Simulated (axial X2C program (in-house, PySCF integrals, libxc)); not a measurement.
# Potential curves of LvCl⁻, 2c

Computed with an in-house relativistic program for diatomic molecules. Two-component (2c) means X2C with spin–orbit coupling and atomic mean-field two-electron Coulomb and Gaunt terms. Basis: Lv dyall-acv3z [15s17p12d9f1g], Cl dyall-av3z [9s8p3d2f] (cores contracted in-house); Gaussian nuclei, density fitting, unrestricted open shells. Masses: Lv 293 u (mass number), Cl 34.969 u.

State: Ω = 0 (closed shell). Energies in eV from the fragments at the same level (Lv + Cl-). Fits are polynomials in 1 − R0/R over 0.85 to 1.23 times the lowest point R0.

```csv
R (Å),BLYP,MP2,HF,PBE0
2.4114,0.3016,0.4304,1.1596,0.1486
2.5474,-0.2966,-0.1575,0.5032,-0.3881
2.6645,-0.5896,-0.4372,0.1691,-0.6359
2.7523,-0.7176,-0.5546,0.0144,-0.7344
2.8402,-0.7903,-0.6163,-0.0820,-0.7808
2.9280,-0.8224,-0.6381,-0.1354,-0.7897
3.0305,-0.8239,-0.6286,-0.1593,-0.7676
3.1330,-0.7994,-0.5944,-0.1549,-0.7228
3.2647,-0.7445,-0.5293,-0.1232,-0.6462
3.4258,-0.6596,-0.4347,-0.0631,-0.5400
3.6600,-0.5278,-0.2938,0.0383,-0.3857
```

Correlated methods: 14 electrons correlated (number of frozen shells: Lv 6 s, 5 p, 4 d, 2 f; Cl 2 s, 1 p), 276 virtual spin orbitals or spinors in MP2.

One determinant describes the state; a PBE0 search over occupations chose it and may have missed a lower one. The closed shell is kept restricted, so the energy runs too high when the bond is stretched far. De is counted from the lowest determinant-based energies of the atoms at the same level, without counterpoise correction. PBE0 can misorder states that lie within some tenths of an eV, so this need not be the ground state of the molecule. The nearest other 2c determinant of the search, Ω = 2, lies 0.15 eV up at the distance of the search. Without a current term, density functionals place determinants with orbital angular momentum somewhat too high. The highest occupied level of some functionals is positive through self-interaction error; at Hartree–Fock it is bound. With the outer-core shells frozen, correlated bond lengths of heavy atoms tend to come out a few hundredths of an ångström too long. Hartree–Fock gets electron affinities wrong, so its lowest charge split need not be the true one. MP2 and coupled cluster on one determinant become unreliable at the stretched end.

**Question.** Fit the BLYP curve near its minimum: give the equilibrium distance, the harmonic wavenumber and the well depth.

**Answer.** At BLYP, 2c: Re = 2.982 Å, ωe ≈ 162 cm⁻¹, De = 0.83 eV to Lv + Cl-; Be follows as 0.0607 cm⁻¹.

**Question.** What are Re, ωe and De at the MP2 level?

**Answer.** At MP2, 2c: Re = 2.948 Å, ωe ≈ 170 cm⁻¹, De = 0.64 eV to Lv + Cl-; Be follows as 0.0621 cm⁻¹.

**Question.** What are Re, ωe and De at the HF level?

**Answer.** At HF, 2c: Re = 3.061 Å, ωe ≈ 143 cm⁻¹, De = 0.16 eV to Lv + Cl-; Be follows as 0.0576 cm⁻¹.

**Question.** Fit the PBE0 curve near its minimum: give the equilibrium distance, the harmonic wavenumber and the well depth.

**Answer.** At PBE0, 2c: Re = 2.909 Å, ωe ≈ 178 cm⁻¹, De = 0.79 eV to Lv + Cl-; Be follows as 0.0638 cm⁻¹.

Time and hardware: 4 timed runs behind this (inputs of 2 atoms) needed 4.4 to 15 s of wall time each, on one thread of Arm Neoverse V2. The hosts were shared with other jobs.
